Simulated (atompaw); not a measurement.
uranium: one change to a PAW (atompaw) potential, before and after

U (Z = 92), PAW, made with atompaw 4.2.0.5 (LDA (PW92), scalar-relativistic). Core [Xe] 4f14 5d10, reference 5f3 6s2 6p6 6d1 7s0 7p0 (charge +2). Waves: 6s (bound): rc 2.60 bohr; 7s (bound, empty): rc 2.60 bohr; 6p (bound): rc 2.60 bohr; 7p (bound, empty): rc 2.45 bohr; 6d (bound): rc 2.60 bohr; 6d channel at 1.55 Ry: rc 2.60 bohr; 5f (bound): rc 2.60 bohr; 5f channel at 0.45 Ry: rc 2.60 bohr. Local part: troulliermartins scheme with l = 4 at 0 Ry, radius 2.50 bohr. Core correction: smooth core density matched at 1.60 bohr. Augmentation charge: besselshape compensation charge, radius 2.35 bohr; PAW radius 2.60 bohr; waves and projectors: custom polynom2 7 10 vanderbiltortho.

Change: wave 6s (bound): rc 2.60 bohr becomes 6s (bound): rc 1.80 bohr.

Cutoffs: the cutoffs (Ry, on a coarse ladder) from which the occupation-weighted sum of valence levels, in a spherical-Bessel basis at the reference potential, stays within 10 and 1 mRy of its value at 400 Ry; they do not see the model core or the augmentation charge, which bear on the density cutoff.

Problem. What does the change do?

Solution. The potential gets neither clearly harder nor softer (40 Ry and 80 Ry → 40 Ry and 80 Ry); the bound ghosts move from p, s to p.

| quantity | base | changed |
| --- | --- | --- |
| cutoff, loose | 40 Ry | 40 Ry |
| cutoff, tight | 80 Ry | 80 Ry |
| loose cutoff by channel (10 mRy a level) | s 10 Ry, p 18 Ry, d 15 Ry, f 21 Ry | s 8 Ry, p 18 Ry, d 15 Ry, f 21 Ry |
| bound ghosts | p, s | p |
| s: phases at 2.62 bohr within 0.05 rad from the reference energy up to (Ry; the scan ends near 5) | -1.0 | -0.6 |
| p: phases at 2.62 bohr within 0.05 rad from the reference energy up to (Ry; the scan ends near 5) | 0.9 | 0.9 |
| d: phases at 2.62 bohr within 0.05 rad from the reference energy up to (Ry; the scan ends near 5) | 3.8 | 3.8 |
| f: phases at 2.62 bohr within 0.05 rad from the reference energy up to (Ry; the scan ends near 5) | 1.2 | 1.2 |
| lowest overlap eigenvalue by channel | s 0.68, p 1.00, d 0.87, f 1.00 | s 0.36, p 1.00, d 0.87, f 1.00 |

 A true bound ghost makes a file unfit for plane-wave use even where its test errors are small: the radial tests pick states by their node count and pass the ghost by. The cutoffs see the waves, projectors and local potential, not the compensation charge or the core.

Timing: of two timed runs behind this, the shorter took 16 s of wall time and the longer 19 s, on one thread (processor not recorded).
